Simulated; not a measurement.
`BrB1CN1` + `[F][ZnH]` → `B1CN1` + `[F][Zn][Br]` at 600 K and 1 bar (redistribution).

Calculated with an electronic-structure code (gas phase, PBE0-D4/def2-TZVP geometries, no zero-point term in ΔE). CCSD(T)/CBS is the MP2 limit (def2-TZVPP, def2-QZVPP) plus CCSD(T) − MP2 in def2-TZVPP, frozen cores. This one scheme is used for every species. For Br outer-core shells are correlated without core-valence functions, which leaves a few kJ/mol of doubt a bond. Scalar relativity is left out up to krypton.

```
      species  CCSD(T)/CBS energy (Eh)  H − E (kJ/mol)  S (J/(mol·K))
    `BrB1CN1`              -2692.68185           163.4          363.9
   `[F][ZnH]`              -1878.79355            46.7          267.2
      `B1CN1`               -119.91915           176.3          306.2
`[F][Zn][Br]`              -4451.58211            38.8          323.2
```

H − E and S are ideal-gas, rigid-rotor, harmonic terms from PBE0-D4/def2-TZVP. 1 Eh = 2625.50 kJ/mol, R = 8.31446 J/(mol·K).

Question: By hand: ΔE, ΔH, ΔS and ΔG.

Answer: ΔE = (-119.91915) + (-4451.58211) − (-2692.68185) − (-1878.79355) = -0.02586 Eh = -67.9 kJ/mol. Δ(H − E) = 176.3 + 38.8 − 163.4 − 46.7 = 5.0, so ΔH = -62.9 kJ/mol. ΔS = 306.2 + 323.2 − 363.9 − 267.2 = -1.7 J/(mol·K). ΔG = -62.9 − 600 × (-1.7)/1000 = -61.9 kJ/mol.

Question: By hand: the equilibrium constant, and the temperature at which ΔG would vanish if ΔH and ΔS stayed fixed.

Answer: log₁₀ K = −ΔG/(RT ln 10) = 5.4. ΔG = 0 at ΔH/ΔS = 37000 K, far beyond where these terms or the molecules hold.

The number of gas molecules stays the same, so ΔS is small and ΔH decides. A doubt of 5 kJ/mol in ΔE shifts log₁₀ K by 0.4 here. These are equilibria of isolated gas molecules and say nothing of rates. Largest T1 diagnostic: 0.018 (customary marks: 0.02 for closed shells, 0.045 for open ones).

Wall times of runs on species here (3 to 7 atoms): PBE0-D4/def2-TZVPP single point (4 runs), 0.81 to 2.7 s each on 2 to 4 threads; MP2/def2-QZVPP single point, 16 s on 2 threads; PBE0-D4/def2-TZVP vibrational analysis (4 runs), 9.5 s to 1.7 min each on 2 to 4 threads; CCSD(T)/def2-QZVPP single point, 8.6 min on 2 threads. They ran on various AMD EPYC, Arm Neoverse and Intel Xeon processors. The hosts were shared, so the times are rough. The program was a development build.
